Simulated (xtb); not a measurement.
Someone meant to run GFN2-xTB with ALPB(water) (xtb) on C5H14O2Si, singlet, at a GFN2-xTB geometry.

Here is a job for xtb.
```
$ xtb mol.xyz --gfn 2 --chrg 0 --uhf 0 --alpb water --json

# file mol.xyz
22

Si    0.06040446   -1.08594883    0.38606656
C    -0.64661609   -2.37946835   -0.80038166
O    -1.00725902    0.02071514    0.92308330
C    -1.84190591    0.89365459    0.20669717
C    -2.49410824    1.87533876    1.16934257
O     1.27231125   -0.44787467   -0.49246647
C     2.07923318    0.65568265   -0.17519698
C     2.59971576    1.29363643   -1.45504093
H     0.46998101   -1.57966187    1.69511181
H    -0.90975952   -1.95168858   -1.76405433
H    -1.54172500   -2.82251161   -0.37599970
H    -0.43408266   -2.61954287   -0.85463668
H    -1.25737982    1.43578200   -0.54742763
H    -2.61076608    0.31085247   -0.31551604
H    -3.07225218    1.33297061    1.91251508
H    -3.15104801    2.54962564    0.62632650
H    -1.73192187    2.45576867    1.68289606
H     1.50612180    1.38509934    0.40935889
H     2.91641887    0.31085366    0.44385534
H     1.76898744    1.64375273   -2.06274217
H     3.24548671    2.13448130   -1.21660037
H     3.16203580    0.56188788   -2.02887932
```

The log (banner, timings and long lists left out):

```
   ID    Z sym.   atoms
    1   14 Si     1
    2    6 C      2, 4, 5, 7, 8
    3    8 O      3, 6
    4    1 H      9-22

           -------------------------------------------------
          |                Calculation Setup                |
           -------------------------------------------------

           -------------------------------------------------
          |                 G F N 2 - x T B                 |
           -------------------------------------------------

      * Solvation model:               ALPB
        Solvent                        water
        Parameter file                 internal GFN2-xTB/ALPB
        Dielectric constant                8.0200E+01
        Reference state                gsolv [1 M gas/solution]
        Free energy shift                  1.0808E-03 Eh       6.7819E-01 kcal/mol
        Temperature                        2.9815E+02 K
        Density                            1.0000E+00 kg/L
        Solvent mass                       1.8000E+01 g/mol
        Interaction kernel             P16
        Born radius scaling (c1)           1.4744E+00
        Born radii integrator          GBOBC
        Born offset                        0.0000E+00 a0       0.0000E+00 AA
        H-bond correction              true
        Ion screening                  false
        Surface tension                    1.0000E-05 Eh       1.5569E+01 dyn/cm
        Grid points                               230 per atom

          ...................................................
          :                      SETUP                      :
          :.................................................:
          :  # basis functions                  52          :
          :  # atomic orbitals                  51          :
          :  # shells                           31          :
          :  # electrons                        50          :
          :  max. iterations                   250          :
          :  Hamiltonian                  GFN2-xTB          :
          :  restarted?                      false          :
          :  GBSA solvation                   true          :
          :  PC potential                    false          :
          :  electronic temp.          300.0000000     K    :
          :  accuracy                    1.0000000          :
          :  -> integral cutoff          0.2500000E+02      :
          :  -> integral neglect         0.1000000E-07      :
[...]
         :: total energy             -24.386555198527 Eh    ::
[...]
     1  14 Si   4.003 --     6 O    1.124     3 O    1.084     2 C    0.887
                             9 H    0.864
     2   6 C    3.852 --    11 H    0.970    10 H    0.953    12 H    0.911
                             1 Si   0.887
     3   8 O    2.220 --     1 Si   1.084     4 C    0.970
     4   6 C    3.943 --     5 C    1.015    13 H    0.977    14 H    0.973
                             3 O    0.970
     5   6 C    3.992 --     4 C    1.015    17 H    0.986    15 H    0.985
                            16 H    0.983
     6   8 O    2.255 --     1 Si   1.124     7 C    0.972
     7   6 C    3.944 --     8 C    1.014    18 H    0.980    19 H    0.972
                             6 O    0.972
     8   6 C    3.991 --     7 C    1.014    20 H    0.986    22 H    0.985
                            21 H    0.983
     9   1 H    0.992 --     1 Si   0.864
    10   1 H    0.996 --     2 C    0.953
    11   1 H    0.999 --     2 C    0.970
    12   1 H    0.961 --     2 C    0.911
    13   1 H    0.999 --     4 C    0.977
    14   1 H    0.999 --     4 C    0.973
    15   1 H    0.996 --     5 C    0.985
    16   1 H    0.996 --     5 C    0.983
    17   1 H    0.997 --     5 C    0.986
    18   1 H    1.000 --     7 C    0.980
    19   1 H    0.999 --     7 C    0.972
    20   1 H    0.997 --     8 C    0.986
    21   1 H    0.996 --     8 C    0.983
    22   1 H    0.996 --     8 C    0.985
 ---------------------------------------------------------------------------

Topologies differ in total number of bonds
Writing topology from bond orders to xtbtopo.mol

molecular dipole:
                 x           y           z       tot (Debye)
 q only:        0.020       0.453      -0.226
   full:       -0.090       0.572      -0.384       1.766
molecular quadrupole (traceless):
                xx          xy          yy          xz          yz          zz
 q only:        2.846       0.111       0.829      -0.096      -0.729      -3.674
  q+dip:        3.156       1.637      -1.035       1.763      -0.314      -2.121
   full:        3.611       1.766       0.513       1.887      -0.070      -4.124

           -------------------------------------------------
          | TOTAL ENERGY              -24.386555198527 Eh   |
          | GRADIENT NORM              17.430946863275 Eh/α |
          | HOMO-LUMO GAP               6.831289844098 eV   |
           -------------------------------------------------

normal termination of xtb
```

Task: Diagnose this run.

Result: Atom 12 was placed far too close to atom 2. The run ends without an error, but with the wrong result: -24.38656 Eh against -27.79912 Eh for the correct input (3.41 Eh). Signs: gap 6.83 eV in place of 7.20 eV; gradient norm 17.431 Eh/bohr in place of 0.008 Eh/bohr. Mend: move it back to a bonding distance.
```diff
-H    -0.43408266   -2.61954287   -0.85463668
+H      0.06182869    -3.17971676    -0.98123172
```
